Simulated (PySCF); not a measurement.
# Ionisation energy of Md⁹⁰⁺ by level of theory

Md⁹⁰⁺ [Ne] 3s1 (2S) → Md⁹¹⁺ [Ne] (1S), as a difference of total energies. Computed with PySCF 2.14 in an uncontracted even-tempered set (16 s from 36 bohr⁻², ratio 2.5; 13 p from 47 bohr⁻², ratio 2.5; 4 d from 170 bohr⁻², ratio 2.7; 4 f from 250 bohr⁻², ratio 2.7), with scalar relativity by spin-free X2C-1e. Correlated levels: outer shells: 1s2 frozen; virtual orbitals above 40 to 60 times the deepest correlated orbital energy dropped. The calculations carry no spin-orbit coupling.

```tsv
method	ionisation energy (eV)
UHF	15460.9
LDA	15465.3
PBE	15476.2
PBE0	15472.5
r2SCAN	15460.3
revPBE	15474.5
B2PLYP	15468.7
MP2 (outer shells)	15461.8
SCS-MP2 (outer shells)	15461.7
```

Breit and QED terms and the two-electron picture change are absent.

For comparison: 15400 ± 300 eV (theoretical estimate listed by NIST; NIST Atomic Spectra Database, ionization energies).
